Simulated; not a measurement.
Question: These are the eigenvalues of the occupied orbitals of an atom or ion with whole-number occupations (eV). All-electron calculation, Dirac Kohn-Sham, PW91, spin-unpolarised, spherical densities, finite nucleus; Fermi nuclear charge, rms radius of each element as measured or else 0.836 A^(1/3) + 0.57 fm. Program: a radial shooting solver on a logarithmic mesh with Libxc functionals.

| orbital | eigenvalue |
|---|---|
| 1s1/2 | -210991.9 |
| 2s1/2 | -43651.54 |
| 2p1/2 | -42726.45 |
| 2p3/2 | -29405.38 |
| 3s1/2 | -11800.18 |
| 3p1/2 | -11307.93 |
| 3p3/2 | -8066.762 |
| 3d3/2 | -7257.292 |
| 3d5/2 | -6730.729 |
| 4s1/2 | -3436.887 |
| 4p1/2 | -3186.511 |
| 4p3/2 | -2251.993 |
| 4d3/2 | -1854.927 |
| 4d5/2 | -1710.419 |
| 4f5/2 | -1190.865 |
| 4f7/2 | -1147.850 |
| 5s1/2 | -928.2762 |
| 5p1/2 | -812.7880 |
| 5p3/2 | -538.1535 |
| 5d3/2 | -367.9935 |
| 5d5/2 | -330.1903 |
| 6s1/2 | -187.1861 |
| 6p1/2 | -143.0372 |
| 5f5/2 | -127.0531 |
| 5f7/2 | -118.5227 |
| 6p3/2 | -80.3256 |
| 6d3/2 | -28.0000 |
| 6d5/2 | -22.4565 |
| 7s1/2 | -20.1347 |
| 7p1/2 | -9.7819 |
| 7p3/2 | -3.6277 |

Which element is it, and in what charge state? The configuration may be excited. Open shells, if any, fill j = l - 1/2 first.

Answer: Z = 116, livermorium, charge 0: Lv in [Rn] 5f14 6d10 7s2 7p4. The list shows which subshells hold electrons but not how many an open one holds; the 1s level, -7753.8 hartree, gives Z - s = 124.5 by -(Z - s)^2/2, which with screening and relativity narrows Z to a few neighbours, and the depths of the outer levels then fix element, charge and occupations together.

Time and hardware: the run behind this took 0.29 s on one thread (processor not recorded).
